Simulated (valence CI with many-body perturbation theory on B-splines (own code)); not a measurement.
# Hs59+: M1 decay

Calculated by relativistic CI+MBPT: three valence electrons over a frozen Dirac-Fock core [Kr] 4d10, a basis of 8 s, 8 p, 9 d, 9 f, 6 g, 3 h, 2 i functions for each j, with the one-electron correlation potential Σ1, the two-electron term Σ2, the three-electron term Σ3, Breit, model QED; selected CI, second order for the rest, scaled by the run's own slope (own B-spline code, finite nucleus).

No measured spectrum was set against this ion. As an estimate, large intervals hold to a few tenths of a per cent, small ones and those within an open d or f shell to about a per cent. Core correlation moves these levels by up to 11000 cm⁻¹, and in measured spectra 5 to 20 % of such shifts remained as error; rates that hang on mixing are uncertain with them. Only levels of the ground parity were solved; by the run's estimate the other parity begins above the list, which can be wrong where configurations are misplaced. The start configuration was taken from a lighter ion of the sequence.

Lines 51 to 100 of 120 in falling wavelength, among levels below 1147600 cm⁻¹, chosen from the decays that carry over 1 % of a level's rate. Wavelengths and rates use the calculated energies. Weak lines are less certain than strong ones. Lines between different terms over intervals too small for the method are left out, as are lines whose strength nearly cancels. The highest levels of a list are the least certain. Branching is blank where the lifetime is uncertain.

Levels are named by their leading jj configuration (3d3/2^4 stands for four electrons in 3d with j = 3/2), which in mixed levels can hold well under half, so a name can repeat and another be missing. Letters in brackets count levels of one name in rising energy.

```tsv
λ vac (nm)	Upper	Lower	Type	A (s⁻¹)	Branch %
34.76	(4f5/2 4f7/2^2) J=9/2 [b]	(4f5/2^2 4f7/2) J=7/2 [b]	M1	4.83e+05	70.5
34.69	(4f5/2 4f7/2^2) J=13/2 [b]	(4f5/2^2 4f7/2) J=11/2 [b]	M1	1.08e+05	42.4
34.58	(4f5/2 4f7/2^2) J=7/2 [a]	(4f5/2^2 4f7/2) J=7/2 [a]	M1	1.64e+05	23.2
34.49	(4f5/2 4f7/2^2) J=15/2	(4f5/2^2 4f7/2) J=13/2	M1	2.28e+05	
34.32	(4f5/2 4f7/2^2) J=11/2 [a]	(4f5/2^2 4f7/2) J=13/2	M1	3.06e+04	6.9
34.18	(4f5/2 4f7/2^2) J=7/2 [a]	(4f5/2^2 4f7/2) J=5/2 [a]	M1	4.72e+05	66.8
33.56	(4f7/2^3) J=11/2	(4f5/2 4f7/2^2) J=9/2 [b]	M1	3.26e+05	33.3
33.26	(4f5/2 4f7/2^2) J=3/2 [a]	(4f5/2^2 4f7/2) J=3/2 [a]	M1	5.82e+05	80.5
32.93	(4f5/2 4f7/2^2) J=3/2 [a]	(4f5/2^2 4f7/2) J=5/2 [a]	M1	8.47e+04	11.7
32.87	(4f5/2 4f7/2^2) J=7/2 [b]	(4f5/2^2 4f7/2) J=9/2 [b]	M1	6.20e+03	1.2
32.62	(4f5/2 4f7/2^2) J=13/2 [a]	(4f5/2^2 4f7/2) J=11/2 [a]	M1	8.56e+05	90.9
32.59	(4f7/2^3) J=9/2	(4f5/2 4f7/2^2) J=7/2 [a]	M1	4.01e+05	41.3
32.54	(4f5/2 4f7/2^2) J=3/2 [b]	(4f5/2^2 4f7/2) J=3/2 [b]	M1	1.84e+05	22.7
32.45	(4f5/2 4f7/2^2) J=3/2 [b]	(4f5/2^2 4f7/2) J=1/2	M1	3.82e+05	47.2
32.40	(4f5/2 4f7/2^2) J=3/2 [b]	(4f5/2^2 4f7/2) J=5/2 [b]	M1	1.11e+05	13.7
32.36	(4f5/2 4f7/2^2) J=9/2 [a]	(4f5/2^2 4f7/2) J=9/2 [a]	M1	5.17e+05	66.5
32.31	(4f7/2^3) J=9/2	(4f5/2 4f7/2^2) J=11/2 [a]	M1	1.13e+05	11.7
31.66	(4f5/2^2 4f7/2) J=9/2 [a]	(4f5/2^3) J=9/2	M1	3.53e+05	99.8
31.35	(4f5/2 4f7/2^2) J=13/2 [b]	(4f5/2^2 4f7/2) J=15/2	M1	3.54e+04	13.9
31.20	(4f5/2 4f7/2^2) J=5/2 [b]	(4f5/2^2 4f7/2) J=3/2 [b]	M1	1.78e+05	18.4
31.18	(4f5/2 4f7/2^2) J=11/2 [a]	(4f5/2^2 4f7/2) J=9/2 [a]	M1	2.85e+05	64.1
31.14	(4f7/2^3) J=9/2	(4f5/2 4f7/2^2) J=9/2 [a]	M1	3.95e+05	40.7
31.08	(4f5/2 4f7/2^2) J=5/2 [b]	(4f5/2^2 4f7/2) J=5/2 [b]	M1	3.87e+05	39.9
30.92	(4f5/2 4f7/2^2) J=7/2 [a]	(4f5/2^2 4f7/2) J=9/2 [a]	M1	1.33e+04	1.9
30.89	(4f5/2 4f7/2^2) J=5/2 [a]	(4f5/2^2 4f7/2) J=7/2 [a]	M1	1.30e+05	28.6
30.85	(4f5/2 4f7/2^2) J=5/2 [a]	(4f5/2^2 4f7/2) J=3/2 [a]	M1	1.52e+05	33.5
30.80	(4f5/2 4f7/2^2) J=9/2 [b]	(4f5/2^2 4f7/2) J=7/2 [a]	M1	5.52e+04	8.1
30.69	(4f7/2^3) J=15/2	(4f5/2 4f7/2^2) J=13/2 [a]	M1	6.72e+05	71.4
30.56	(4f5/2 4f7/2^2) J=5/2 [a]	(4f5/2^2 4f7/2) J=5/2 [a]	M1	5.45e+04	12.0
30.52	(4f5/2 4f7/2^2) J=17/2	(4f5/2^2 4f7/2) J=15/2	M1	2.31e+05	99.2
30.29	(4f5/2^2 4f7/2) J=5/2 [b]	(4f5/2^3) J=3/2	M1	1.51e+05	39.3
30.25	(4f5/2^2 4f7/2) J=1/2	(4f5/2^3) J=3/2	M1	2.70e+05	99.5
30.17	(4f5/2^2 4f7/2) J=3/2 [b]	(4f5/2^3) J=3/2	M1	4.22e+03	3.1
30.09	(4f5/2 4f7/2^2) J=5/2 [c]	(4f5/2^2 4f7/2) J=7/2 [c]	M1	3.16e+05	61.3
30.02	(4f5/2 4f7/2^2) J=9/2 [c]	(4f5/2^2 4f7/2) J=9/2 [b]	M1	1.03e+05	
29.75	(4f7/2^3) J=11/2	(4f5/2 4f7/2^2) J=11/2 [a]	M1	1.58e+05	16.2
29.48	(4f5/2 4f7/2^2) J=7/2 [b]	(4f5/2^2 4f7/2) J=5/2 [b]	M1	3.73e+05	71.1
29.23	(4f5/2 4f7/2^2) J=5/2 [b]	(4f5/2^2 4f7/2) J=7/2 [b]	M1	1.63e+05	16.8
29.09	(4f5/2 4f7/2^2) J=1/2	(4f5/2^2 4f7/2) J=3/2 [a]	M1	3.05e+04	6.8
28.76	(4f5/2 4f7/2^2) J=9/2 [a]	(4f5/2^2 4f7/2) J=11/2 [a]	M1	8.00e+04	10.3
28.75	(4f7/2^3) J=11/2	(4f5/2 4f7/2^2) J=9/2 [a]	M1	1.90e+05	19.4
28.62	(4f5/2 4f7/2^2) J=11/2 [b]	(4f5/2^2 4f7/2) J=13/2	M1	3.70e+04	
28.57	(4f5/2^2 4f7/2) J=7/2 [a]	(4f5/2^3) J=9/2	M1	8.61e+04	89.1
28.27	(4f5/2 4f7/2^2) J=13/2 [b]	(4f5/2^2 4f7/2) J=13/2	M1	1.06e+05	41.7
27.83	(4f5/2 4f7/2^2) J=11/2 [a]	(4f5/2^2 4f7/2) J=11/2 [a]	M1	1.00e+05	22.6
27.81	(4f5/2 4f7/2^2) J=7/2 [b]	(4f5/2^2 4f7/2) J=7/2 [b]	M1	4.65e+04	8.9
27.67	(4f5/2 4f7/2^2) J=7/2 [c]	(4f5/2^2 4f7/2) J=9/2 [b]	M1	2.11e+05	65.0
27.42	(4f5/2 4f7/2^2) J=9/2 [c]	(4f5/2^2 4f7/2) J=11/2 [b]	M1	1.34e+05	
27.08	(4f5/2 4f7/2^2) J=3/2 [b]	(4f5/2^2 4f7/2) J=5/2 [a]	M1	1.29e+05	15.9
26.40	(4f5/2 4f7/2^2) J=11/2 [b]	(4f5/2^2 4f7/2) J=9/2 [a]	M1	1.60e+04
```

Run time: the calculation behind this took 91 s of wall time on one thread of Intel Xeon at 2.3 GHz. The host was shared with other jobs.
